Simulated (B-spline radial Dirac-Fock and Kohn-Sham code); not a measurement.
## Md⁷⁺: non-radiative channels of the M3 vacancy

System: Md⁷⁺ in the configuration [Rn] 5f8.

Input of the calculation (task.json; shells as n, l, electrons):

```json
{"items": [{
  "Z": 101,
  "q": 7,
  "cfg": [[1, 0, 2], [2, 0, 2], [2, 1, 6], [3, 0, 2], [3, 1, 6], [3, 2, 10], [4, 0, 2], [4, 1, 6], [4, 2, 10], [4, 3, 14], [5, 0, 2], [5, 1, 6], [5, 2, 10], [5, 3, 8], [6, 0, 2], [6, 1, 6]],
  "A": 258,
  "rrms": 5.8921,
  "do": ["binding", "quiet", "decay"],
  "holes": ["K", "L1", "L2", "L3", "M1", "M2", "M3", "M4", "M5", "N1", "N2", "N3", "N4", "N5", "N6", "N7"]
}]}
```

Launch: `python xray_run.py task.json out`

The computed values come from a radial finite-basis atomic code: independent-particle radiative and Coulomb Auger rates from relativistic LDA hole-state orbitals, with Dirac-Fock energies. Kinetic energies are configuration averages from the vacuum level; the two-hole energies are estimated from single-hole states.

| transition | kinetic energy (eV) | width (meV) | share (%) |
| --- | --- | --- | --- |
| M3-M5N6 | 139.5 | 2990 | 24.9 |
| M3-M5N7 | 161.5 | 3620 | 30.1 |
| M3-M5O1 | 309.1 | 358 | 3.0 |
| M3-M5O2 | 396.3 | 398 | 3.3 |
| M3-M5O3 | 503.0 | 356 | 3.0 |
| M3-N3N4 | 2852.0 | 223 | 1.9 |
| M3-N3N5 | 2926.0 | 284 | 2.4 |
| M3-N3N6 | 3342.4 | 224 | 1.9 |
| M3-N3N7 | 3362.7 | 254 | 2.1 |
| M3-N6N7 | 4170.0 | 273 | 2.3 |

Coster-Kronig rates are the weakest part of this model and often come out 1.5 to 2.5 times too large. The listed channels hold 75 % of the non-radiative rate. Summed by principal shells, of 12.0 eV in all: MMN 55.0 %, MNN 18.6 %, MMO 17.6 %, MNO 5.3 %, MMP 2.4 %, MNP 0.6 %.
